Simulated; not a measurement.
Start from `[CH3][Al]1[CH2][Zn]1` and change one atom or group to get `[CH2]1[AlH][Zn]1`.

PBE0-D4/def2-TZVP geometries, multiplicity 1.

Scalar relativity is left out up to krypton.

| property | `[CH3][Al]1[CH2][Zn]1` |
| --- | --- |
| HOMO energy (B3LYP/def2-TZVPP) / eV | -5.05 |
| LUMO energy (PBE0/def2-TZVPP) / eV | -2.20 |
| LUMO energy (PBE/def2-TZVPP) / eV | -2.88 |
| LUMO energy (B3LYP/def2-TZVPP) / eV | -2.39 |
| HOMO energy (PBE/def2-TZVPP) / eV | -4.40 |
| HOMO energy (ωB97M-V/def2-TZVPP) / eV | -7.02 |

Problem. Give the same properties after the change, and the shifts. (Best estimate.)

Solution. Computed: 
| property | `[CH2]1[AlH][Zn]1` | shift |
| --- | --- | --- |
| HOMO energy (B3LYP/def2-TZVPP) / eV | -5.30 | -0.25 |
| LUMO energy (PBE0/def2-TZVPP) / eV | -2.47 | -0.27 |
| LUMO energy (PBE/def2-TZVPP) / eV | -3.16 | -0.28 |
| LUMO energy (B3LYP/def2-TZVPP) / eV | -2.66 | -0.27 |
| HOMO energy (PBE/def2-TZVPP) / eV | -4.66 | -0.26 |
| HOMO energy (ωB97M-V/def2-TZVPP) / eV | -7.27 | -0.25 |

The zero-point energy changes by -76.5 kJ/mol with -9 modes.

B3LYP here is the variant with VWN-RPA as its local correlation; programs differ in this.

Wall times of runs on species here (6 to 9 atoms): PBE0-D4/def2-TZVPP single point (2 runs), 3 to 3.2 s each; PBE0-D4/def2-TZVP vibrational analysis (2 runs), 78 s to 1.8 min each. They ran on 2 to 4 threads of Arm Neoverse V1. The hosts were shared, and the program was a development build.
